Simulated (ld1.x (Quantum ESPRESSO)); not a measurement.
## Pseudopotential generation for Am: TM semilocal, PBE, scalar-relativistic.

americium (Am), norm-conserving Troullier–Martins (semilocal form), made with ld1.x (Quantum ESPRESSO) 7.5 (PBE, scalar-relativistic). Core [Xe] 4f14 5d10 6s2, reference 5f7 6p6 6d0 7s0 7p0 (charge +2). Waves: 6p (bound): rc 2.10 bohr; 6d (bound, empty): rc 3.80 bohr; 5f (bound): rc 1.35 bohr; 7s (bound, empty): rc 3.05 bohr. Local part: the s channel. Core correction: none.

What the tests gave:

- Cutoffs needed: 140 Ry and 160 Ry (the cutoffs (Ry, on a coarse ladder) from which the occupation-weighted sum of valence levels, in a spherical-Bessel basis at the reference potential, stays within 10 and 1 mRy of its value at 400 Ry)
- Ghost test: no extra level below or beside the all-electron valence levels (p, d, f, s tested); the semilocal form is local in each channel, so this says nothing of the separable form that plane-wave codes build from it (spherical-Bessel basis up to 400 Ry, 20 bohr box)
- Configuration tests: 1 of 7 tests not solved or not reliable; not counted: 5f7 6p6 6d0 7s1 7p1 (an occupied level unbound or not found, printed error -12.8 eV)

Generation and tests took about 3.4 s on one core of a shared server CPU.
